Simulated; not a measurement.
Steps of a relaxation of C₃H₅F₃O (`COC(F)C(F)F`) with RKS PBE0-D4/def2-TZVP.

```sh
$ dft run in.yaml --threads 8 --pin off --events-out ev --progress --plain --max-ram 18278MiB
```

```yaml
crystal:
  periodic: [false, false, false]
  atoms:
    - {symbol: C, position_ang: [-1.245898, -0.762629, 1.231190]}
    - {symbol: O, position_ang: [-0.077939, -0.050333, 0.841968]}
    - {symbol: C, position_ang: [0.075435, 0.083347, -0.516261]}
    - {symbol: F, position_ang: [-0.903871, 0.896562, -1.067678]}
    - {symbol: C, position_ang: [1.451111, 0.712557, -0.767621]}
    - {symbol: F, position_ang: [1.716968, 0.674897, -2.105224]}
    - {symbol: F, position_ang: [1.459750, 2.005085, -0.356372]}
    - {symbol: H, position_ang: [-1.275206, -1.774595, 0.762930]}
    - {symbol: H, position_ang: [-1.208504, -0.874227, 2.330533]}
    - {symbol: H, position_ang: [-2.169631, -0.213881, 0.950053]}
    - {symbol: H, position_ang: [0.013558, -0.900569, -1.050312]}
    - {symbol: H, position_ang: [2.241226, 0.148585, -0.219306]}
basis:
  gaussian: {orbitals: def2-TZVP}
hamiltonian: {xc: pbe0, dispersion: d4}
relax: {f_tol: 0.005, max_steps: 150}
```

Positions (Å) and forces (eV/Å) along the path, 8 of 8 steps:

```xyz
12
step=1 energy=-13381.9400 eV
C    -1.246   -0.763    1.231   -0.350   -0.218    0.047
O    -0.078   -0.050    0.842   -0.216   -0.029   -0.442
C     0.075    0.083   -0.516   -0.115   -0.232   -0.089
F    -0.904    0.897   -1.068    0.399   -0.351    0.272
C     1.451    0.713   -0.768    0.112   -0.070    0.147
F     1.717    0.675   -2.105   -0.095    0.096    0.598
F     1.460    2.005   -0.356    0.059   -0.543   -0.261
H    -1.275   -1.775    0.763    0.079    0.536    0.227
H    -1.209   -0.874    2.331    0.038    0.090   -0.576
H    -2.170   -0.214    0.950    0.520   -0.237    0.141
H     0.014   -0.901   -1.050   -0.017    0.577    0.302
H     2.241    0.149   -0.219   -0.413    0.381   -0.366
12
step=2 energy=-13381.9862 eV
C    -1.244   -0.761    1.223   -0.102   -0.073    0.033
O    -0.081   -0.048    0.840   -0.057   -0.002   -0.198
C     0.074    0.079   -0.511   -0.049   -0.015    0.022
F    -0.900    0.887   -1.058    0.161   -0.127    0.090
C     1.443    0.705   -0.760    0.058    0.016   -0.006
F     1.707    0.672   -2.091   -0.042    0.031    0.193
F     1.458    1.992   -0.356   -0.005   -0.208   -0.082
H    -1.262   -1.760    0.758    0.018    0.165    0.071
H    -1.203   -0.868    2.309   -0.004    0.016   -0.159
H    -2.154   -0.215    0.943    0.149   -0.075    0.043
H     0.005   -0.893   -1.036    0.014    0.176    0.091
H     2.232    0.154   -0.226   -0.141    0.097   -0.097
12
step=3 energy=-13381.9911 eV
C    -1.243   -0.760    1.220    0.008    0.000    0.002
O    -0.083   -0.045    0.838   -0.004    0.007   -0.020
C     0.075    0.079   -0.508   -0.012    0.013    0.017
F    -0.894    0.884   -1.057    0.009   -0.003    0.000
C     1.441    0.702   -0.759   -0.005    0.015   -0.013
F     1.702    0.673   -2.086   -0.008    0.001    0.012
F     1.456    1.985   -0.356    0.004    0.000    0.002
H    -1.257   -1.753    0.757    0.002   -0.009   -0.005
H    -1.203   -0.868    2.302    0.001    0.000    0.007
H    -2.149   -0.218    0.941   -0.008    0.007   -0.002
H     0.007   -0.888   -1.029    0.002   -0.019   -0.004
H     2.225    0.153   -0.230    0.012   -0.012    0.004
12
step=4 energy=-13381.9912 eV
C    -1.243   -0.760    1.220    0.003   -0.001    0.002
O    -0.084   -0.043    0.838   -0.006    0.004   -0.005
C     0.075    0.079   -0.508   -0.001    0.003    0.008
F    -0.894    0.884   -1.058    0.001   -0.001   -0.004
C     1.441    0.702   -0.759    0.001    0.001   -0.004
F     1.700    0.674   -2.086   -0.002    0.003   -0.002
F     1.458    1.984   -0.354    0.002   -0.001    0.003
H    -1.255   -1.753    0.757    0.000   -0.001   -0.001
H    -1.202   -0.867    2.302    0.000   -0.001    0.002
H    -2.150   -0.219    0.941   -0.002    0.001    0.000
H     0.008   -0.889   -1.028    0.002   -0.004    0.001
H     2.225    0.152   -0.231    0.002   -0.003    0.000
12
step=5 energy=-13381.9912 eV rejected
C    -1.245   -0.760    1.221    0.000    0.001   -0.001
O    -0.087   -0.040    0.840    0.033    0.016   -0.020
C     0.075    0.080   -0.506   -0.020   -0.017   -0.012
F    -0.893    0.883   -1.058    0.003    0.003   -0.006
C     1.441    0.702   -0.760    0.003    0.015    0.019
F     1.699    0.676   -2.088   -0.019   -0.007    0.007
F     1.460    1.983   -0.353    0.006    0.009    0.006
H    -1.253   -1.754    0.757    0.000   -0.006   -0.004
H    -1.205   -0.868    2.303    0.000    0.001    0.004
H    -2.152   -0.221    0.940   -0.006    0.000    0.001
H     0.009   -0.888   -1.025   -0.001   -0.007    0.001
H     2.228    0.150   -0.235    0.001   -0.008    0.005
12
step=6 energy=-13381.9913 eV
C    -1.244   -0.760    1.221    0.000    0.000    0.000
O    -0.086   -0.041    0.838   -0.002    0.003    0.000
C     0.075    0.079   -0.508    0.002   -0.002   -0.001
F    -0.893    0.883   -1.060   -0.001   -0.001   -0.004
C     1.441    0.702   -0.759    0.000   -0.001    0.001
F     1.699    0.676   -2.086   -0.001    0.002   -0.002
F     1.459    1.984   -0.352    0.002   -0.001    0.003
H    -1.254   -1.753    0.757    0.001    0.001    0.000
H    -1.202   -0.867    2.303    0.000    0.000    0.000
H    -2.151   -0.220    0.942   -0.001   -0.001    0.001
H     0.008   -0.889   -1.027    0.000    0.001    0.002
H     2.226    0.150   -0.233    0.000   -0.001   -0.002
12
step=7 energy=-13381.9913 eV
C    -1.244   -0.759    1.221   -0.002    0.000   -0.001
O    -0.090   -0.035    0.838    0.004    0.001    0.004
C     0.074    0.080   -0.508    0.003   -0.003   -0.008
F    -0.892    0.881   -1.066   -0.002   -0.001   -0.002
C     1.441    0.702   -0.759    0.000   -0.002    0.005
F     1.695    0.683   -2.087    0.000    0.001   -0.001
F     1.463    1.981   -0.345    0.000   -0.002    0.001
H    -1.250   -1.753    0.758    0.000    0.001    0.001
H    -1.202   -0.865    2.303   -0.001    0.001   -0.001
H    -2.154   -0.223    0.942    0.002   -0.002    0.001
H     0.010   -0.891   -1.023   -0.001    0.004    0.002
H     2.227    0.145   -0.238   -0.002    0.002   -0.002
12
step=8 energy=-13381.9914 eV
C    -1.244   -0.758    1.221   -0.001    0.000   -0.001
O    -0.090   -0.034    0.837    0.002    0.000    0.002
C     0.074    0.080   -0.508    0.001   -0.002   -0.003
F    -0.893    0.880   -1.067    0.000    0.000    0.000
C     1.441    0.701   -0.759   -0.001   -0.001    0.001
F     1.694    0.686   -2.088    0.000    0.000    0.000
F     1.464    1.979   -0.342    0.000    0.000    0.001
H    -1.249   -1.753    0.760    0.000    0.001    0.001
H    -1.203   -0.863    2.303    0.000    0.000   -0.001
H    -2.154   -0.224    0.940    0.000   -0.001    0.000
H     0.011   -0.892   -1.022   -0.001    0.002    0.001
H     2.227    0.143   -0.241   -0.001    0.001   -0.001
```

It took 22 s on 8 threads of an Arm Neoverse V2 on a shared host, with 0.73 GiB of host memory at the peak.
